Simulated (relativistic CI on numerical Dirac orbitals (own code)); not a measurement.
# Po I: what numerical and physical settings do to a radial Dirac CI calculation

Reference input:

```
atom Po  Z=84  charge=0  electrons=84
nucleus A=209  rms_radius_fm=5.5628
hamiltonian dirac-coulomb  breit=on  qed=on  c_scale=1
orbitals kli  potential=per-configuration
slater_scale 1
correlation none
mixing on
grid step=0.0125 r_max=259.4
scf mixing=0.4 start=green max_iterations=150 tolerance=2e-08 node_fill=0.05
configurations
  [Xe] 4f14 5d10 6s2 6p4
end
```

Computed lowest total energy -22185.27045 Ha, first excitation 9125.9 cm⁻¹, 12 SCF steps. Runs with settings changed; * marks those that are bad on purpose (the QED terms keep the true α when c is scaled):

```
                                                                   Changed    Outcome  Lowest level   ΔE (Ha)  First excitation (cm⁻¹)  SCF steps  Message
node fill of the KLI weights 0.5, grid step 0.03, start potential previous  converged       6p⁴ ³P2     0.068                   9125.1         12         
                                                     speed of light × 1.25  converged       6p⁴ ³P2       622                   7301.6         12         
                                    Slater scale 0.5, speed of light × 0.8  converged       6p⁴ ³P2     -1240                   5333.8         13         
                                                          SCF mixing 1.3 *  converged       6p⁴ ³P2  6.55e-10                   9125.9         18
```

With so few configurations and no correlation, terms lie too far apart (by 10 to 50 % near neutrality), their order can be wrong, and levels of other configurations are missing.
